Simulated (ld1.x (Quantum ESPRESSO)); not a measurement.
## Scattering properties, TM potential for silver

| Quantity | Value |
| --- | --- |
| Element | silver |
| Generator | ld1.x (Quantum ESPRESSO) 7.5 |
| Type | norm-conserving Troullier–Martins (Kleinman–Bylander form) |
| Functional | PBE |
| Relativity | scalar-relativistic |
| Frozen core | [Kr] |
| Valence charge | 11 |
| Reference configuration | 4d10 5s0 5p1 |
| Partial waves | 5s (bound, empty): rc 2.60 bohr; 5p (bound): rc 2.90 bohr; 4d (bound): rc 1.20 bohr |
| Local potential | all-electron potential smoothed inside 2.55 bohr (lloc = -1) |
| Core correction | a·sin(br)/r model core inside 1.25 bohr |

The phase is arctan(r·u′/u) with u = r·R(r), unwrapped; energies in Ry, scanned from -3 to 5 Ry. A pole is an energy at which the radial function vanishes at the test radius. The pseudo phase is shifted by a multiple of π to meet the all-electron one at the reference energy, and phase errors are pseudo minus all-electron; the curves can meet again beyond the range given. Levels narrower than the energy grid can be missing from the lists of poles.

| channel | radius (bohr) | reference energy (Ry) | poles, all-electron | poles, pseudo | unbroken range about the reference energy with phases within 0.05 rad | phase error 1 Ry above the reference energy (rad) |
| --- | --- | --- | --- | --- | --- | --- |
| s | 3.14 | -0.42 | 0.53 | 0.48, 2.00 | below 1.1 | -0.014 |
| p | 3.14 | -0.12 | 1.45 | 1.30, 4.01 | below 1.7 | -0.016 |
| d | 3.14 | -0.69 | -0.61, 3.20 | -0.61, 3.48 | below 0.8 | +0.011 |

Phases in the d channel:

```tsv
E (Ry)	all-electron	pseudo
-3.00	1.388	1.389
-2.52	1.372	1.372
-2.04	1.348	1.349
-1.56	1.311	1.312
-1.08	1.218	1.219
-0.60	-1.599	-1.599
-0.12	-1.862	-1.858
0.36	-2.025	-2.012
0.84	-2.425	-2.362
1.32	-3.658	-3.476
1.80	-4.350	-4.279
2.28	-4.556	-4.517
2.76	-4.654	-4.623
3.24	-4.717	-4.687
3.72	-4.769	-4.735
4.20	-4.822	-4.777
4.68	-4.893	-4.823
```

The calculation behind this needed 1.5 s (wall time) on one thread (processor not recorded).
